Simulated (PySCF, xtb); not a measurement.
Al(H)2(Cl)(HOMe) (CH6AlClO), SMILES OC.[Cl][AlH2] (of its parts, which are bonded in the computed structure), neutral, multiplicity 1.

Harmonic wavenumbers (cm⁻¹) from xtb with GFN2-xTB at its own minimum, in rising order: 14, 60, 149, 201, 329, 392, 413, 498, 525, 689, 804, 1014, 1040, 1129, 1251, 1400, 1460, 1461, 1713, 1746, 2997, 2999, 3047, 3475.

Problem. What does PBE-D3(BJ)/def2-SVP (PySCF) give at its own minimum? (The exact figures need the calculation; the answer reports its results.)

Solution. 69, 111, 142, 225, 360, 413, 480, 493, 513, 691, 764, 1011, 1058, 1135, 1300, 1403, 1423, 1430, 1854, 1865, 2978, 3081, 3112, 3703. Paired by order, the mean absolute difference is 47 cm⁻¹ and the zero-point energies are 41.2 and 42.3 kcal/mol.
